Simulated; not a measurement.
Reactions of C3H6ClN (`CC(=N)CCl`).

Calculated with an electronic-structure code (gas phase, PBE0-D4/def2-TZVP geometries, no zero-point term in ΔE). CCSD(T)/CBS is the MP2 limit (def2-TZVPP, def2-QZVPP) plus CCSD(T) − MP2 in def2-TZVPP, frozen cores. This one scheme is used for every species. Double bonds are as drawn, so ΔE can hold a change between cis and trans. For Br, Ge, Ti outer-core shells are correlated without core-valence functions, which leaves a few kJ/mol of doubt a bond. Scalar relativity is left out up to krypton. One conformer a species, not always the lowest.

Task: Order these by ΔE at CCSD(T)/CBS, lowest first. (An estimate is asked.)
A. `CC(=N)CCl` + `[OH][Ti]([F])([SH])[Cl]` → `C[O][Ti]([F])([SH])[Cl]` + `N=CCCl`
B. `CC(=N)CCl` + `O/C=C\Cl` → `CO/C=C/Cl` + `N=CCCl`
C. `CC(=N)CCl` + HBr → `CC(=N)CBr` + HCl
D. `CC(=N)CCl` + `O[BH][GeH3]` → `O[B]([GeH3])CCl` + `CC=N`
E. `CC(=N)CCl` + H₂S → `CC(=N)S` + `CCl`
F. `CC(=N)CCl` + H–F → `CC(=N)F` + `CCl`

Result: D (-5.9 kcal/mol), C (-2.8 kcal/mol), E (+0.4 kcal/mol), F (+3.8 kcal/mol), A (+13.0 kcal/mol), B (+21.0 kcal/mol).

Largest T1 diagnostic: 0.025, for `[OH][Ti]([F])([SH])[Cl]`, so its coupled-cluster energy is less sure.

Wall-clock times of runs on species here: PBE0-D4/def2-TZVP vibrational analysis (11 runs), 1.2 to 96 s each. They ran on 2 threads of various AMD EPYC, Arm Neoverse and Intel Xeon processors (where recorded). Some shared hosts; development build.
